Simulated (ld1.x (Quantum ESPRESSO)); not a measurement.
## Pseudopotential generation for Eu: TM, PBE, scalar-relativistic.

```json
{"Element": "Eu (Z = 63)", "Generator": "ld1.x (Quantum ESPRESSO) 7.5", "Type": "norm-conserving Troullier–Martins (Kleinman–Bylander form)", "Functional": "PBE", "Relativity": "scalar-relativistic", "Frozen core": "[Kr] 4d10 5s2", "Valence charge": "15", "Reference configuration": "4f7 5p6 5d0 6s2 6p0", "Partial waves": "6s (bound): rc 3.55 bohr; 5d (bound, empty): rc 3.20 bohr; 4f (bound): rc 0.65 bohr; 5p (bound): rc 1.70 bohr", "Local potential": "the p channel", "Core correction": "none"}
```

All-electron outer shells of the reference configuration (PBE, scalar-relativistic, ld1.x):

| shell | level (eV) | outermost node (bohr) | outermost maximum (bohr) |
| --- | --- | --- | --- |
| 4d | -134.83 | 0.27 | 0.57 |
| 5s | -44.66 | 0.67 | 1.23 |
| 5p | -23.77 | 0.72 | 1.41 |
| 6s | -3.62 | 1.67 | 3.60 |
| 4f | -2.72 | – | 0.60 |
| 5d | -1.56 | 0.82 | 2.16 |
| 6p | -1.20 | 2.02 | 4.93 |

Calculated quality:

```
Ghost test          : ghost state, extra bound levels that the all-electron valence spectrum of the same l lacks: s at -5.5 eV (other channels not judged); a true bound ghost makes a file unfit for plane-wave use (spherical-Bessel basis up to 400 Ry, 20 bohr box)
Configuration tests : 2 of 7 tests not solved or not reliable; not counted: 4f7 5p6 5d0 6s1 6p0 (solver errors, printed error -2.7 eV); 4f7 5p6 5d0 6s0 6p1 (pseudo-atom not self-consistent, printed error -1741 eV)
```

Generation and tests took about 5.6 s on one core of a shared server CPU.
